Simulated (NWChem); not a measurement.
Molecule: CH₈AlN; SMILES of its parts N.[CH3][AlH2]

```xyz
11

Al    -0.7072     0.1313     0.0000
H     -1.5051    -0.1598     1.3678
H     -1.5051    -0.1598    -1.3678
C      0.6351     1.5975     0.0000
H      1.2862     1.5869     0.8856
H      0.1374     2.5773     0.0000
H      1.2862     1.5869    -0.8856
N      0.5063    -1.5805     0.0000
H      1.1065    -1.6196    -0.8242
H     -0.0729    -2.4205     0.0000
H      1.1065    -1.6196     0.8242
```
Atoms are numbered in this order, from 1.

Computed with NWChem. The geometry was optimised at B3LYP/6-31G* (spherical d). Hybrids' shares of exact exchange are those that their runs print; pure functionals count as 0. The functionals differ in more than this share.

```
row               share of exact exchange  highest occupied level (eV)
----------------  -----------------------  ---------------------------
PBE/def2-TZVP                        0.00                        -5.85
revPBE/def2-TZVP                     0.00                        -5.81
TPSSh/def2-TZVP                      0.10                        -6.48
B3LYP/def2-TZVP                      0.20                     withheld
PBE0/def2-TZVP                       0.25                        -7.12
```

Task: Fit a straight line of the last column on the one before it, predict the withheld value, and compare with the run.

Result: 
1. Means of the 4 shown rows: x = 0.087, y = -6.315. Slope Σ(x − x̄)(y − ȳ)/Σ(x − x̄)² = -0.2178/0.04188 = -5.200; intercept -5.860.
2. The shown rows scatter about the line by 0.060 (root mean square); the largest residual is -0.10, at TPSSh/def2-TZVP.
3. At x = 0.20 (B3LYP/def2-TZVP; inside the shown range) the line gives -6.90.
4. The run gives -6.91, -0.01 from the line, 0.2 times the scatter.
